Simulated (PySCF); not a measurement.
NMR parameters of RuCp(CO)2Cl

RuCp(CO)2Cl, C7H5ClO2Ru.

Cartesian coordinates in Å; atom numbers follow the order of the lines, from 1:
```xyz
16

Ru   -0.1256   -0.1105   -0.7085
C    -1.0920    0.1433    1.3073
C    -0.1129    1.1718    1.0849
C     1.1602    0.5479    0.9572
C     0.9781   -0.8704    1.0995
C    -0.4071   -1.1007    1.3106
H    -2.1606    0.2875    1.4528
H    -0.3037    2.2433    1.0494
H     2.1092    1.0604    0.8068
H     1.7563   -1.6300    1.0603
H    -0.8789   -2.0798    1.3806
C     1.1993   -0.1596   -2.0197
O     2.0376   -0.1858   -2.7968
C    -1.1891    0.9819   -1.7823
O    -1.8530    1.6663   -2.4126
Cl   -1.1521   -1.9994   -1.7233
```

GIAO calculations in PySCF 2.14.0 with density-fitted response routines on the PBE0-D3(BJ)/def2-SVP structure: isolated species, scalar relativity only through the core potential, equivalent atoms averaged; basis pcSseg-1 (def2-TZVP on Ru).

(1) Give the isotropic shieldings (ppm) with B3LYP, PBE0.

(2) And the chemical shifts, against references computed in the same way?

(3) Which part of the shielding of Cl16 depends on the functional?

Results:

(1) 
```csv
atoms,environment,B3LYP,PBE0
Cl16,chlorine bonded to Ru,1491,1514
O13/O15,oxygen bonded to C,-84.1,-82.8
C12/C14,"carbon bonded to O, Ru",-43.9,-38.9
C2/C3/C4/C5/C6,"carbon bonded to 2 C, Ru, H",86.4,92.5
H7/H8/H9/H10/H11,"hydrogen on a carbon bonded to 2 C, Ru",26.44,26.25
HOMO–LUMO gap (eV),–,4.49,4.95
```

(2) 
| atoms | nucleus, reference | B3LYP | PBE0 |
| --- | --- | --- | --- |
| Cl16 | ³⁵Cl, HCl | -561 | -571 |
| O13/O15 | ¹⁷O, H2O | 418.2 | 417.4 |
| C12/C14 | ¹³C, TMS | 223.1 | 223.3 |
| C2/C3/C4/C5/C6 | ¹³C, TMS | 92.8 | 91.9 |
| H7/H8/H9/H10/H11 | ¹H, TMS | 4.94 | 5.01 |

(3) Diamagnetic: B3LYP 1146, PBE0 1146 ppm; paramagnetic: B3LYP 345, PBE0 368 ppm. The diamagnetic part, set mainly by inner electrons, hardly moves; the paramagnetic part goes with low-lying magnetically allowed excitations and carries the spread.

Ru is described by an effective core potential, so it has no shielding of its own here; spin–orbit effects on the atoms bonded to it, which can be large, are absent, and the values of these neighbours are rough. The averaged C atoms aren't alike in the static structure (σ from 58 to 94 ppm); the average presumes fast exchange among these sites. Unscaled 17O shifts of doubly bonded oxygen tend to come out too high, by tens of ppm or more. Experimental scales use liquid or dissolved standards, which lie at an offset from isolated H2O (liquid H2O: subtract about 36 ppm).

Wall time of the runs with 16 atoms in the input: B3LYP/pcSseg-1 Ru:def2-TZVP NMR shielding, 3 min; PBE0/pcSseg-1 Ru:def2-TZVP NMR shielding, 4 min. They ran on one thread of Intel Xeon at 2.5 GHz. Each time covers all that its run computed. The hosts were shared with other jobs.
